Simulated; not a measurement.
All-electron atom: Pa III in [Rn] 5f2 6d1 (the NIST ground configuration).

All-electron calculation, scalar-relativistic Kohn-Sham, PBEsol, spin-polarised, spherical densities, finite nucleus; open shells are filled with parallel spins first (spin-orbit coupling, left out, can overturn this in heavy ions); Fermi nuclear charge, rms radius 5.6995 fm. Program: a radial shooting solver on a logarithmic mesh with Libxc functionals.

Energy parts (eV):
part                       energy
total                  -739694.39
kinetic                 864865.84
electron-nucleus      -1867066.81
Hartree                 274903.38
exchange-correlation    -12396.80

Orbitals (lengths in bohr, moments of r in powers of bohr; <r^-3> diverges for s and p1/2):
orbital  occ.  eigenvalue (eV)  <r^-3>      <r^2>      <r>
1s down     1        -112864.9       -  0.0002703  0.01388
1s up       1        -112864.9       -  0.0002703  0.01388
2s up       1        -21028.07       -   0.004043  0.05829
2s down     1        -21028.05       -   0.004043  0.05829
2p up       3        -17551.75   45320   0.003592  0.05413
2p down     3        -17551.74   45320   0.003592  0.05413
3s up       1        -5298.402       -    0.02589   0.1503
3s down     1        -5298.245       -    0.02589   0.1503
3p up       3        -4330.050   10940    0.02764   0.1543
3p down     3        -4329.888   10940    0.02763   0.1543
3d up       5        -3472.164    1229    0.02299   0.1403
3d down     5        -3472.031    1229    0.02299   0.1403
4s up       1        -1348.982       -     0.1199   0.3261
4s down     1        -1348.863       -     0.1199   0.3261
4p up       3        -1032.290    2860     0.1396   0.3507
4p down     3        -1032.187    2859     0.1396   0.3507
4d up       5        -707.7047   291.9     0.1527   0.3643
4d down     5        -707.5921   291.8     0.1527   0.3643
4f up       7        -361.8094   64.74     0.1539   0.3623
4f down     7        -361.6431   64.74     0.1539   0.3622
5s up       1        -307.2277       -     0.5204   0.6824
5s down     1        -306.6581       -     0.5195   0.6819
5p up       3        -209.9987   664.8     0.6625   0.7684
5p down     3        -209.2435   667.1     0.6610   0.7675
5d up       5        -106.3301   54.59     0.9358   0.9076
5d down     5        -105.3505   54.90     0.9324   0.9060
6s up       1         -59.0782       -      2.542    1.509
6s down     1         -57.7549       -      2.539    1.508
6p up       3         -35.7912   107.6      3.831    1.848
6p down     3         -34.4605   107.5      3.832    1.848
5f up       2         -15.6517   4.787      2.913    1.537
6d up       1         -14.4808   4.925      8.711    2.764
5f down     0         -14.3709   4.832      2.919    1.536
6d down     0         -13.2492   4.793      8.939    2.797

The highest occupied level is 6d up at -14.481 eV. Summed over all electrons, <r^2> = 62.19 bohr^2, which gives a Langevin (diamagnetic) susceptibility term of -49.3 x 10^-6 cm^3/mol.

Cost: the run behind this took 0.44 s (wall time) on one thread (processor not recorded).
